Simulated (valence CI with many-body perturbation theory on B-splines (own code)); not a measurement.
Results of a calculation; reference values are marked as such.
## Ra⁷⁵⁺: what the settings do

Method: relativistic CI+MBPT: three valence electrons over a frozen Dirac-Fock core [Ne], radial functions for each j: 6 s, 6 p, 5 d, 3 f, 1 g, with the one-electron correlation potential Σ1, the two-electron term Σ2, the three-electron term Σ3, Breit, model QED; selected CI, second order for the rest, scaled by the run's own slope (own B-spline code, finite nucleus).

No measured spectrum was set against this ion. As an estimate, large intervals hold to a few tenths of a per cent, small ones and those within an open d or f shell to about a per cent.

The reference run has the lowest level (3s^2 3p1/2) J=1/2 and an ionisation energy of 10365.1 eV. Its largest variational space holds 2830 state functions.

Levels are named by their leading jj configuration (3d3/2^4 stands for four electrons in 3d with j = 3/2), which in mixed levels can hold well under half, so a name can repeat and another be missing. Letters in brackets count levels of one name in rising energy.

Changed runs:
A. natural orbitals for correlation on → off; lowest core n in screening and Σ2 1 → 3
B. cutoff of virtual states (hartree) 15488 → 10140; logarithmic knot step 0.27 → 0.33
C. orbitals per symmetry with explicit Σ2 and valence Breit (the others get mean screening factors) 5 → 4; scale of Σ1 1 → 0; scale of Σ2 1 → 0; three-electron term on → off
D. Davidson iteration limit 60 → 2 (bad on purpose)

Excitation energies of the reference run in cm⁻¹, and shifts in cm⁻¹:

```csv
Level,Reference,B,C,D
(3s 3p1/2^2) J=1/2,1810660,-5.3,+3439,0
(3s^2 3p3/2) J=3/2,6808590,-97,-3706,0
(3s 3p1/2 3p3/2) J=3/2 [a],8298790,-101,-3041,0
(3s 3p1/2 3p3/2) J=5/2,8487830,-102,-1559,0
(3s 3p1/2 3p3/2) J=3/2 [b],8670940,-115,-156,0
(3s 3p1/2 3p3/2) J=1/2,8794530,-102,+3107,0
(3s^2 3d3/2) J=3/2,9192090,-141,+5638,0
(3s 3p1/2 3d3/2) J=3/2 [a],10383500,-146,+1411,0
(3p1/2^2 3p3/2) J=3/2,10534900,-126,+4431,0
(3s^2 3d5/2) J=5/2,10546600,-161,+1000,0
(3s 3p1/2 3d3/2) J=5/2,10602200,-158,+3127,0
(3s 3p1/2 3d3/2) J=1/2,10880500,-159,+7084,0
Ionisation energy (eV),10365.1,-0.021,-1.3,0
```

Run A: It gave no result: the setting left no core shell for the response of the core. The program said: "need at least one array to concatenate".

Run D: The Davidson iterations stopped at their limit.

Run times: 4 timed runs behind this (2 unconverged or failed) lasted 4.5 to 7.1 s of wall time each, on one thread of Arm Neoverse V2. The hosts were shared with other jobs, which can slow a run.
